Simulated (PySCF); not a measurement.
C3H6O2Si.
Structure used (PBE0-D3(BJ)/def2-SVP), in Å, numbered top down from 1:
```xyz
12
C3H6O2Si angstrom
C      2.4005   -0.0836   -0.7766
C      1.4206   -0.4842    0.0414
Si     0.0422    0.6303    0.6055
C     -1.6225   -0.2782    0.2467
O     -1.7037   -1.4594    0.0261
O     -2.6990    0.5203    0.2996
H      2.4500    0.9398   -1.1660
H      3.1998   -0.7600   -1.0995
H      1.4154   -1.5253    0.3882
H      0.0896    1.9380   -0.1113
H      0.0630    0.8684    2.0812
H     -3.4749   -0.0444    0.1335
```

Level: CAM-B3LYP/def2-SVPD in PySCF, non-relativistic, on one gas-phase PBE0-D3(BJ)/def2-SVP geometry that isn't relaxed in the solvent. The solvent is an IEF-PCM continuum (cavity from Bondi-type radii × 1.2). The model holds no explicit solvent molecules, cavitation or dispersion.

Gas phase at CAM-B3LYP/def2-SVPD: HOMO -9.26 eV, LUMO 0.27 eV, dipole 1.22 D.

**Question.** What does the continuum do to the energy, the frontier levels and the dipole at CAM-B3LYP/def2-SVPD in tetrahydrofuran and dichloromethane?

**Answer.** 
| solvent | ε | E(solvent) − E(gas) (kJ/mol) | polarisation term (kJ/mol) | distortion of the solute (kJ/mol) | HOMO (eV) | LUMO (eV) | dipole (D) |
| --- | --- | --- | --- | --- | --- | --- | --- |
| tetrahydrofuran | 7.426 | -21.78 | -24.04 | 2.26 | -9.26 | 0.32 | 1.56 |
| dichloromethane | 8.93 | -22.64 | -25.09 | 2.45 | -9.26 | 0.32 | 1.57 |

The first energy column is the sum of the next two and covers electrostatics alone. The atom shares or the degeneracy of the HOMO differ from the gas phase in tetrahydrofuran and dichloromethane, so that column needn't follow one orbital. The atom shares or the degeneracy of the LUMO differ from the gas phase in tetrahydrofuran and dichloromethane, so that column needn't follow one orbital. From tetrahydrofuran to dichloromethane the lowering changes by a factor 1.04, Onsager's factor (ε − 1)/(2ε + 1) by 1.04 and ε itself by 1.2.

**Question.** Which radius a makes the point-dipole formula ΔE = −[(ε − 1)/(2ε + 1)]·μ²/a³ give the value in dichloromethane, with the gas-phase dipole?

**Answer.** μ = 0.480 au and |ΔE| = 0.00862 Eh give a = 1.19 Å; the farthest nucleus lies 3.61 Å from the centroid of the nuclei, so such a sphere wouldn't even hold the nuclei. The formula assumes a rigid point dipole at the centre of a sphere.

**Question.** Give the dipole vector in the frame of the coordinates (D, pointing from negative to positive charge), gas and dichloromethane.

**Answer.** Gas (0.54, 1.09, -0.08), solvent (0.59, 1.45, -0.09). Its length changes by +29 % and its direction by 4°.

**Question.** How does the static polarisability (CAM-B3LYP/def2-SVPD, frozen core, with the continuum's full static response) change?

**Answer.** 
```csv
medium,isotropic (au),principal values (au),⟨r²⟩ of the electrons (bohr²)
gas,71.6,"57.0, 68.5, 89.5",878.3
tetrahydrofuran,90.0,"72.6, 88.4, 109.0",877.4
dichloromethane,90.9,"73.5, 89.4, 109.8",877.4
```

The isotropic value in dichloromethane is 1.27 times the gas-phase one; no cavity-field correction is applied. ⟨r²⟩ is taken about the centre of nuclear charge.

Time: 14 s wall. Hardware: x86-64 server, one thread, on a shared host. This is the whole response run at CAM-B3LYP/def2-SVPD in dichloromethane, SCF included.
